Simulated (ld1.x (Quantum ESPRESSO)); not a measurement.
## PBE PAW dataset for plutonium (Pu), fully relativistic all-electron reference.

```json
{"Element": "Pu", "Generator": "ld1.x (Quantum ESPRESSO) 7.5", "Type": "PAW", "Functional": "PBE", "Relativity": "fully relativistic", "Frozen core": "[Xe] 4f14 5d10 6s2", "Valence charge": "14", "Reference configuration": "5f6 6p6 6d0 7s1 7p1", "Partial waves": "7s (bound): rcut 2.30, rcutus 2.75 bohr; 7s channel at 0.5 Ry: rcut 2.30, rcutus 2.75 bohr; 6p (bound): rcut 2.55, rcutus 2.90 bohr; 7p (bound): rcut 2.55, rcutus 2.90 bohr; 6d (bound, empty): rcut 4.05, rcutus 4.75 bohr; 6d channel at 3.9 Ry: rcut 4.05, rcutus 4.75 bohr; 5f (bound): rcut 0.95, rcutus 1.20 bohr; 5f channel at 0.2 Ry: rcut 0.95, rcutus 1.20 bohr", "Local potential": "all-electron potential smoothed inside 2.20 bohr (lloc = -1)", "Core correction": "Bessel-smoothed model core, default radius (core density twice the valence density)", "Augmentation charge": "PSQ, inside the norm-conserving radii"}
```

Open shells are filled in proportion to 2j + 1 (rel_dist='average').

All-electron outer shells of the reference configuration (PBE, scalar-relativistic, ld1.x):

```json
{"shell": "5d", "level (eV)": "-107.46", "outermost node (bohr)": "0.41", "outermost maximum (bohr)": "0.76"}
{"shell": "6s", "level (eV)": "-50.58", "outermost node (bohr)": "0.75", "outermost maximum (bohr)": "1.29"}
{"shell": "6p", "level (eV)": "-23.94", "outermost node (bohr)": "0.85", "outermost maximum (bohr)": "1.56"}
{"shell": "7s", "level (eV)": "-4.79", "outermost node (bohr)": "1.69", "outermost maximum (bohr)": "3.43"}
{"shell": "5f", "level (eV)": "-3.48", "outermost node (bohr)": "0.42", "outermost maximum (bohr)": "0.99"}
{"shell": "6d", "level (eV)": "-2.45", "outermost node (bohr)": "1.03", "outermost maximum (bohr)": "2.42"}
{"shell": "7p", "level (eV)": "-1.67", "outermost node (bohr)": "2.17", "outermost maximum (bohr)": "5.05"}
```

Is a potential produced?

No. ld1.x (Quantum ESPRESSO) 7.5 stopped with "find_q: problem finding q": no Bessel wave vectors were found for the pseudised augmentation function at its matching radius.

Timing: the calculation behind this lasted 0.48 s of wall time on one thread (processor not recorded).
